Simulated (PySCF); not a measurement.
Unrelated species, one level of theory. Theory: TDDFT PBE0/def2-SVPD, vertical, gas phase, core orbitals frozen in the response (PySCF 2.14.0, density-fitted response routines). Geometries: GFN2-xTB; one conformer of each isolated species. Triplets are in the Tamm–Dancoff approximation.

Task: Rank by computed HOMO–LUMO gap, highest first.
A. `O=[P@@H]1C[C@H]1C(F)(F)F`
B. `S=[PH]1C=CCC=C1`
C. `CN(C)C#N`
D. `N#CC(=C)OCC`
E. `C1=CCNC1`
F. `CC1=C[P@@H](=S)C=C1`
G. `CC(C)C#N`
H. `CSc1nncn1C`

Result: G (9.62 eV), A (8.11 eV), C (7.34 eV), E (6.98 eV), H (6.64 eV), D (5.97 eV), B (5.48 eV), F (4.37 eV).

```csv
SMILES,gap (eV),α (au),LUMO (eV),T1 (eV),HOMO (eV),f (S1),S1 mainly
CC(C)C#N,9.62,51.8,0.30,6.48,-9.32,0.001,H-1→L (38%)
O=[P@@H]1C[C@H]1C(F)(F)F,8.11,61.4,0.04,5.87,-8.07,0.007,H→L (60%)
CN(C)C#N,7.34,49.8,0.30,5.70,-7.04,0.000,H→L+1 (82%)
C1=CCNC1,6.98,52.9,0.46,4.32,-6.51,0.012,H→L (95%)
CSc1nncn1C,6.64,87.3,0.20,4.59,-6.43,0.000,H→L (85%)
C=C(C#N)OCC,5.97,70.8,-1.34,3.25,-7.30,0.261,H→L (95%)
S=[PH]1C=CCC=C1,5.48,103.1,-0.94,4.04,-6.42,0.002,H→L (96%)
CC1=C[P@@H](=S)C=C1,4.37,103.2,-2.17,2.54,-6.54,0.000,H→L (98%)
```

H and L stand for HOMO and LUMO.

- `CC(C)C#N`: Löwdin shares by element: HOMO (one of a set within 0.03 eV) nitrogen 42%, carbon 41% or more, hydrogen 6% or more; LUMO carbon 53% (atoms not listed hold the other 47%).
- `O=[P@@H]1C[C@H]1C(F)(F)F`: Löwdin shares by element: HOMO oxygen 43%, carbon 30% or more, phosphorus 18%; LUMO phosphorus 35%, oxygen 15%, carbon 13% or more, hydrogen 12% or more (atoms not listed hold the other 25%).
- `CN(C)C#N`: Löwdin shares by element: HOMO nitrogen 66%, carbon 18% or more (atoms not listed hold the other 15%); LUMO carbon 56%, hydrogen 8% or more (atoms not listed hold the other 36%).
- `C1=CCNC1`: Löwdin shares by element: HOMO nitrogen 52%, carbon 24% or more (atoms not listed hold the other 24%); LUMO carbon 68% or more, hydrogen 12% or more (atoms not listed hold the other 20%).
- `CSc1nncn1C`: Löwdin shares by element: HOMO sulfur 42%, nitrogen 23% or more, carbon 12% or more (atoms not listed hold the other 23%); LUMO sulfur 46%, carbon 24% or more, hydrogen 5% or more (atoms not listed hold the other 26%).
- `C=C(C#N)OCC`: Löwdin shares by element: HOMO carbon 49% or more, oxygen 26%, nitrogen 8% (atoms not listed hold the other 18%); LUMO carbon 65% or more, nitrogen 19% (atoms not listed hold the other 16%).
- `S=[PH]1C=CCC=C1`: Löwdin shares by element: HOMO sulfur 75%, phosphorus 17%; LUMO carbon 70% or more (atoms not listed hold the other 30%).
- `CC1=C[P@@H](=S)C=C1`: Löwdin shares by element: HOMO sulfur 68%, carbon 12% or more, phosphorus 12%; LUMO carbon 70% or more (atoms not listed hold the other 30%).

Cost: 8 timed runs behind this (TDDFT PBE0/def2-SVPD; inputs of 11 to 15 atoms) took 10 s to 1.7 min of wall time each (median 37 s), on one thread of Intel Xeon Platinum 8375C or Intel Xeon Platinum 8488C (where recorded). Some hosts were shared with other jobs, which can slow a run.
